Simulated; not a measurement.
Consider the silylene formation by 1,1-elimination: `B[SiH](F)CC` → BH₃ + `CC[Si]F`.

Isolated molecules relaxed with PBE0-D4/def2-TZVP; ΔE leaves out vibrations. CCSD(T)/CBS adds triple-zeta CCSD(T) − MP2 to the extrapolated MP2 energy (def2 sets, frozen cores). This one scheme is used for every species. Functionals use def2-TZVPP. B3LYP here is the variant with VWN-RPA as its local correlation; programs differ in this. Each species was taken in one conformer, which may not be the lowest.

Is it downhill or uphill in electronic energy at CCSD(T)/CBS, and by how much? (Estimate.)

The calculation gave: Uphill: ΔE = +41.7 kcal/mol.

What do these levels give: PBE-D4, B3LYP-D4, B2PLYP, r2SCAN, PBE0, HF/def2-TZVPP, MP2/def2-TZVPP, SCS-MP2/def2-TZVPP, MP2/def2-QZVPP, SCS-MP2/def2-QZVPP, HF/CBS(def2), MP2/CBS(def2)? (An estimate is asked.)

The program gave: PBE-D4 42.5, B3LYP-D4 39.9, B2PLYP 39.6, r2SCAN 45.7, PBE0 43.7, HF/def2-TZVPP 39.1, MP2/def2-TZVPP 42.8, SCS-MP2/def2-TZVPP 40.9, MP2/def2-QZVPP 43.3, SCS-MP2/def2-QZVPP 41.5, HF/CBS(def2) 38.9, MP2/CBS(def2) 43.7 kcal/mol.

Largest T1 diagnostic among the species: 0.013.

The D4 term adds +2.3 kcal/mol with B3LYP and +1.3 kcal/mol with PBE0; it sums over pairs of atoms, weighted by their polarisabilities, and B3LYP, whose exchange is more repulsive, gets the larger term. From PBE to PBE0 (25 % exact exchange), in def2-TZVPP and without D4, ΔE moves by +2.7 kcal/mol. In def2-TZVPP, CCSD(T) changes the Hartree–Fock value by +1.7 kcal/mol (the triples alone add +0.2 kcal/mol) and MP2 changes it by +3.7 kcal/mol.

Wall times of runs on species here (4 to 13 atoms): PBE-D4/def2-TZVPP single point (3 runs), 0.65 to 2.5 s each on 2 to 4 threads; B3LYP-D4/def2-TZVPP single point (3 runs), 0.55 to 4.4 s each on 2 to 4 threads; MP2/def2-QZVPP single point (2 runs), 15 to 23 s each on 2 to 4 threads; PBE0-D4/def2-TZVP vibrational analysis (2 runs), 3.5 to 66 s each on 2 threads. The processor was Arm Neoverse V2 (where recorded). Some hosts were shared with other jobs. The program was a development build.
